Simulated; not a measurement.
Harmonic frequencies (cm⁻¹) at PBE0-D4/def2-TZVP from the program: 59, 76, 87, 135, 155, 163, 515, 531, 553, 561, 609, 720, 768, 780, 793, 837, 1222, 1229, 1448, 1449, 1452, 1457, 1895, 3064, 3067, 3157, 3162, 3164, 3168, 3906.

Each molecule was computed in one conformer, which needn't be the lowest.

(1) Which molecule is it?
A. `CC[O][SnH3]`
B. `[CH3][SnH]([CH3])[OH]`
C. `C[O][Sn]([F])([F])[GeH3]`
D. `C#[C][Sn]([C]#C)([C]#C)[C]#C`

## Answers

(1) B.

Wall-clock times of runs on species here: PBE0-D4/def2-TZVP vibrational analysis (4 runs), 2.6 to 3.1 min each. They ran on 2 to 4 threads of AMD EPYC 7R13 or Arm Neoverse V1 (where recorded), plus one NVIDIA H100 GPU for 2 of the runs. Some shared hosts and GPUs; development build.
